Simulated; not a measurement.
The numbers below are computed, except where a source is named.
Bk XLVI, configuration [Kr] 4d10 4f6. Code: a radial shooting solver on a logarithmic mesh with Libxc functionals. Model: Dirac Kohn-Sham, BLYP, spin-unpolarised, spherical densities, finite nucleus; open shells fill j = l - 1/2 first; Fermi nuclear charge, rms radius 5.82 fm (estimated from 0.836 A^(1/3) + 0.57 fm).

Spin-orbit splittings of the eigenvalues, e(l+1/2) - e(l-1/2), with zeta = 2 splitting/(2l+1) and mean radii in bohr:

| shell | occ. | splitting (eV) | zeta (eV) | <r> j=l-1/2 | <r> j=l+1/2 |
|---|---|---|---|---|---|
| 2p | 6 | 5000 | 3333 | 0.04175 | 0.05268 |
| 3p | 6 | 1180 | 786.3 | 0.1265 | 0.1457 |
| 3d | 10 | 232.4 | 92.96 | 0.1252 | 0.1308 |
| 4p | 6 | 351.2 | 234.2 | 0.2788 | 0.3108 |
| 4d | 10 | 67.14 | 26.86 | 0.3005 | 0.3092 |
| 4f | 6 | 20.10 | 5.744 | 0.2832 | 0.2871 |

Timing: the calculation behind this took 0.11 s on one thread (processor not recorded).
